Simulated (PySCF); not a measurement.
Several structures and their simulated spectra, in scrambled order.

A. `InChI=1S/C4H8O3Si/c5-1-6-2-8-3-7-4-8/h1,8H,2-4H2`
B. `N#Cc1cccn1[SiH3]`
C. `CC(=O)O[SiH2]C(C)=O`

Spectrum 1. $^{1}$H NMR (400 MHz, computed): δ 4.75 (s, 2H), 2.75 (s, 3H), 2.18 (s, 3H). $^{13}$C{$^{1}$H} NMR (computed): δ 241.4 (C), 178.7 (C), 41.8 (CH3), 23.8 (CH3).

Spectrum 2. $^{1}$H NMR (400 MHz, computed): δ 7.37 (m, 1H), 6.76 (m, 1H), 6.57 (m, 1H), 5.16 (s, 3H). $^{13}$C{$^{1}$H} NMR (computed): δ 134.9 (CH), 133.3 (CH), 119.7 (C), 118.0 (CH), 112.5 (C).

Spectrum 3. $^{1}$H NMR (400 MHz, computed): δ 7.91 (s, 1H), 5.75 (m, 1H), 4.78 (m, 2H), 4.59 (m, 2H), 4.03 (d, 2H). $^{13}$C{$^{1}$H} NMR (computed): δ 172.1 (CH), 77.5 (CH2), 57.2 (CH2).

No solvent, single conformer, relativity neglected, rapidly exchanging positions averaged. Shielding tensors at PBE0/pcSseg-1 (GIAO); geometry: GFN2-xTB; PySCF.

Scale: TMS for $^{1}$H and $^{13}$C (reference shieldings calculated alike). Where no couplings were computed, multiplicities follow the n + 1 count of equivalent neighbours, and m marks all less simple cases (inequivalent or close neighbours, rings, F or P nearby). Shifts are as computed. Against solution values, carbons near 30 ppm lie about +3 ppm off and those near 130 ppm about +5 ppm. Of 1309 compounds with measured shifts, 239 miss one by over three times the rms of a fit or turn the order of signals round; such compounds aren't used in these exercises.

Which spectrum belongs to which compound?

Results:

1–C, 2–B, 3–A.

- Spectrum 1 (C): 4 $^{13}$C signals; δC 41.8 is a methyl carbon α to a carbonyl; δC 23.8 is a methyl carbon α to a carbonyl.
- Spectrum 2 (B): 5 $^{13}$C signals; δC 133.3 is an aromatic CH; δC 119.7 is a nitrile carbon.
- Spectrum 3 (A): 3 $^{13}$C signals; δC 172.1 is an ester carbonyl carbon; δC 77.5 is an sp3 CH2 bonded to O and Si.

Cost: 3 timed runs behind this (PBE0/pcSseg-1 NMR shielding; inputs of 14 to 16 atoms) took 44 to 81 s of wall time each, on one thread of Arm Neoverse N1 or Intel Xeon at 2.5 GHz. The hosts were shared, so the times are rough.
